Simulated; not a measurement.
Reactions of `[SiH3]C=C[SiH2]Cl`.

Isolated molecules relaxed with PBE0-D4/def2-TZVP; ΔE leaves out vibrations. CCSD(T)/CBS adds triple-zeta CCSD(T) − MP2 to the extrapolated MP2 energy (def2 sets, frozen cores). This one scheme is used for every species, atoms too. For atomizations the MP2-based limit and the directly extrapolated one differ by several kJ/mol either way, and by 10 to 25 for some Ge, Se and Sn compounds, so smaller differences from it don't rank the levels. Double bonds are as drawn, so ΔE can hold a change between cis and trans. Functionals use def2-TZVPP. B3LYP here is the variant with VWN-RPA as its local correlation; programs differ in this. Open shells (•) are unrestricted, without spin–orbit coupling. Spin–orbit coupling would lower the free atoms: a little for C, Cl, Si. Bonds to Ge are less sure, by a few kJ/mol each and by 10 to 20 or more in all where they break to atoms, as the def2 sets lack core-valence functions. Scalar relativity is left out up to krypton. Each species was taken in one conformer, which may not be the lowest.

```json
{"reaction": "`[SiH3]/C=C/[SiH2]Cl` → 2 C• + Cl• + 7 H• + 2 Si•", "PBE-D4 (eV)": "43.60", "B3LYP-D4 (eV)": "43.31", "ωB97M-V (eV)": "43.50", "B2PLYP (eV)": "42.82", "CCSD(T)/CBS(def2) (eV)": "43.41"}
{"reaction": "`[SiH3]/C=C/[SiH2]Cl` → `C=C[SiH2][SiH2]Cl`", "PBE-D4 (eV)": "-0.07", "B3LYP-D4 (eV)": "0.03", "ωB97M-V (eV)": "0.09", "B2PLYP (eV)": "0.08", "CCSD(T)/CBS(def2) (eV)": "0.06"}
{"reaction": "`[SiH3]/C=C/[SiH2]Cl` + H₂O → `O/C=C/[SiH2]Cl` + SiH₄", "PBE-D4 (eV)": "0.34", "B3LYP-D4 (eV)": "0.39", "ωB97M-V (eV)": "0.40", "B2PLYP (eV)": "0.39", "CCSD(T)/CBS(def2) (eV)": "0.54"}
{"reaction": "`[SiH3]/C=C/[SiH2]Cl` + `S[SiH](Cl)Cl` → `Cl[SiH2]S[SiH](Cl)Cl` + `C=C[SiH3]`", "PBE-D4 (eV)": "-0.65", "B3LYP-D4 (eV)": "-0.64", "ωB97M-V (eV)": "-0.63", "B2PLYP (eV)": "-0.57", "CCSD(T)/CBS(def2) (eV)": "-0.63"}
{"reaction": "`[SiH3]/C=C/[SiH2]Cl` + `[CH3][AlH][SH]` → `[CH3][AlH][S][SiH3]` + `C=C[SiH2]Cl`", "PBE-D4 (eV)": "-0.63", "B3LYP-D4 (eV)": "-0.62", "ωB97M-V (eV)": "-0.65", "B2PLYP (eV)": "-0.61", "CCSD(T)/CBS(def2) (eV)": "-0.65"}
{"reaction": "`[SiH3]/C=C/[SiH2]Cl` + `C=CN[SiH2]Cl` → `C=CN([SiH2]Cl)[SiH2]Cl` + `C=C[SiH3]`", "PBE-D4 (eV)": "-0.44", "B3LYP-D4 (eV)": "-0.52", "ωB97M-V (eV)": "-0.54", "B2PLYP (eV)": "-0.48", "CCSD(T)/CBS(def2) (eV)": "-0.56"}
{"reaction": "`[SiH3]/C=C/[SiH2]Cl` + `[SiH3]S` → `[SiH3]S[SiH2]Cl` + `C=C[SiH3]`", "PBE-D4 (eV)": "-0.67", "B3LYP-D4 (eV)": "-0.65", "ωB97M-V (eV)": "-0.67", "B2PLYP (eV)": "-0.62", "CCSD(T)/CBS(def2) (eV)": "-0.67"}
{"reaction": "`[SiH3]/C=C/[SiH2]Cl` + CH₄ → `C[SiH2]/C=C/[SiH3]` + HCl", "PBE-D4 (eV)": "1.06", "B3LYP-D4 (eV)": "1.11", "ωB97M-V (eV)": "1.09", "B2PLYP (eV)": "1.12", "CCSD(T)/CBS(def2) (eV)": "1.09"}
{"reaction": "`[SiH3]/C=C/[SiH2]Cl` → `C=C[SiH3]` + `[SiH]Cl`", "PBE-D4 (eV)": "2.03", "B3LYP-D4 (eV)": "1.99", "ωB97M-V (eV)": "2.00", "B2PLYP (eV)": "1.99", "CCSD(T)/CBS(def2) (eV)": "2.09"}
{"reaction": "`[SiH3]/C=C/[SiH2]Cl` + `[NH2][Ge][OH]` → `[NH2][Ge][O][SiH3]` + `C=C[SiH2]Cl`", "PBE-D4 (eV)": "-0.96", "B3LYP-D4 (eV)": "-1.12", "ωB97M-V (eV)": "-1.10", "B2PLYP (eV)": "-1.15", "CCSD(T)/CBS(def2) (eV)": "-1.12"}
```

Largest T1 diagnostic: 0.014, for `[NH2][Ge][OH]`.

Wall-clock times of runs on species here (2 to 15 atoms): PBE-D4/def2-TZVPP single point (21 runs), 0.25 to 7.5 s each on 2 to 4 threads, plus one NVIDIA H100 GPU for 2 of the runs; PBE0-D4/def2-TZVPP single point (21 runs), 0.2 to 8.5 s each on 2 to 4 threads, plus one NVIDIA H100 GPU for 2 of the runs; B97M-V/def2-TZVPP single point (17 runs), 0.55 to 13 s each on 2 to 4 threads, plus one NVIDIA H100 GPU for one of the runs; wB97M-V/def2-TZVPP single point (21 runs), 0.55 to 17 s each on 2 to 4 threads, plus one NVIDIA H100 GPU for 2 of the runs; CCSD(T)/def2-TZVPP single point (21 runs), 0.25 s to 6.1 min each on 2 to 4 threads, plus one NVIDIA H100 GPU for 2 of the runs; PBE0-D4/def2-TZVP vibrational analysis (17 runs), 0.8 s to 3.5 min each on 2 to 4 threads, plus one NVIDIA H100 GPU for one of the runs. They ran on various AMD EPYC, Arm Neoverse and Intel Xeon processors (where recorded). Some hosts and some GPUs were shared, so the times are rough. The program was a development build.
